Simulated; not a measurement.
Values are calculated unless marked as measured or tabulated.
All-electron atom: Sr+ in [Kr] 5s1.

Level of theory: Dirac Kohn-Sham, LDA (Slater exchange, Perdew-Wang correlation), spin-unpolarised, spherical densities, finite nucleus; Fermi nuclear charge, rms radius 4.224 fm (a radial shooting solver on a logarithmic mesh with Libxc functionals).

Energy parts (eV):
part                       energy
total                  -86419.715
kinetic                 88990.079
electron-nucleus      -208412.505
Hartree                 35756.144
exchange-correlation    -2753.433

Orbitals (lengths in bohr, moments of r in powers of bohr; <r^-3> diverges for s and p1/2; r(max) is where P^2 peaks):
| orbital | occ. | eigenvalue (eV) | <r^-3> | r(max) | <r^4> | <r> |
|---|---|---|---|---|---|---|
| 1s1/2 | 2 | -15912.62 | - | 0.02556 | 0.00001107 | 0.03921 |
| 2s1/2 | 2 | -2160.397 | - | 0.1454 | 0.002130 | 0.1724 |
| 2p1/2 | 2 | -1968.315 | - | 0.1137 | 0.001439 | 0.1476 |
| 2p3/2 | 4 | -1900.033 | 1710 | 0.1172 | 0.001578 | 0.1518 |
| 3s1/2 | 2 | -339.0174 | - | 0.4365 | 0.1225 | 0.4929 |
| 3p1/2 | 2 | -269.2330 | - | 0.4250 | 0.1335 | 0.4920 |
| 3p3/2 | 4 | -258.7418 | 265.5 | 0.4340 | 0.1449 | 0.5025 |
| 3d3/2 | 4 | -135.7385 | 36.28 | 0.3740 | 0.1849 | 0.4964 |
| 3d5/2 | 6 | -133.9060 | 34.88 | 0.3768 | 0.1902 | 0.5001 |
| 4s1/2 | 2 | -47.3095 | - | 1.187 | 6.750 | 1.354 |
| 4p1/2 | 2 | -30.0215 | - | 1.304 | 12.26 | 1.539 |
| 4p3/2 | 4 | -28.8315 | 30.17 | 1.332 | 13.40 | 1.573 |
| 4d3/2 | 0 | -7.0322 | 1.370 | 2.015 | 176.8 | 2.776 |
| 4d5/2 | 0 | -6.9660 | 1.309 | 2.033 | 182.3 | 2.799 |
| 5s1/2 | 1 | -8.5813 | - | 3.390 | 417.5 | 3.847 |
| 5p1/2 | 0 | -5.6344 | - | 4.187 | 969.2 | 4.742 |
| 5p3/2 | 0 | -5.5164 | 3.020 | 4.262 | 1029 | 4.817 |

The highest occupied level is 5s1/2 at -8.581 eV. The electron density at the nucleus is 6.07e+04 e/bohr^3. The density falls to 0.001 e/bohr^3 at r = 4.46 bohr.

Run time: the run behind this took 0.13 s (wall time) on one thread (processor not recorded).
